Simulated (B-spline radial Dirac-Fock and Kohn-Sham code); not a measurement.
Magnetic form factor of the 5d shell of Th¹⁵⁺

System: Th¹⁵⁺, configuration [Xe] 4f14 5d7.

Model: configuration-average Dirac-Fock orbitals. Program: a radial B-spline solver. ⟨j_K⟩ is the integral of the 5d radial density with the spherical Bessel function j_K(4πsr), s = sin θ/λ.

| s (Å⁻¹) | ⟨j0⟩ | ⟨j2⟩ | ⟨j4⟩ |
| --- | --- | --- | --- |
| 0 | 1.0000 | 0.0000 | 0.0000 |
| 0.05 | 0.9847 | 0.0061 | 0.0000 |
| 0.1 | 0.9399 | 0.0238 | 0.0002 |
| 0.15 | 0.8690 | 0.0511 | 0.0010 |
| 0.2 | 0.7774 | 0.0850 | 0.0029 |
| 0.25 | 0.6716 | 0.1220 | 0.0066 |
| 0.3 | 0.5586 | 0.1585 | 0.0127 |
| 0.35 | 0.4452 | 0.1911 | 0.0212 |
| 0.4 | 0.3375 | 0.2170 | 0.0323 |
| 0.45 | 0.2401 | 0.2344 | 0.0454 |
| 0.5 | 0.1565 | 0.2424 | 0.0601 |
| 0.6 | 0.0363 | 0.2314 | 0.0904 |
| 0.7 | -0.0238 | 0.1924 | 0.1156 |
| 0.8 | -0.0381 | 0.1398 | 0.1303 |
| 0.9 | -0.0253 | 0.0869 | 0.1320 |
| 1 | -0.0019 | 0.0431 | 0.1220 |
| 1.1 | 0.0210 | 0.0126 | 0.1036 |
| 1.2 | 0.0373 | -0.0046 | 0.0810 |
| 1.4 | 0.0466 | -0.0095 | 0.0375 |
| 1.6 | 0.0350 | 0.0036 | 0.0087 |

Radial moments of the shell: ⟨r²⟩ = 0.8379, ⟨r⁴⟩ = 1.002, ⟨r⁶⟩ = 1.590 in powers of bohr.

Values without a named source are computed, but for edge energies of neutral atoms, which are taken from tables.
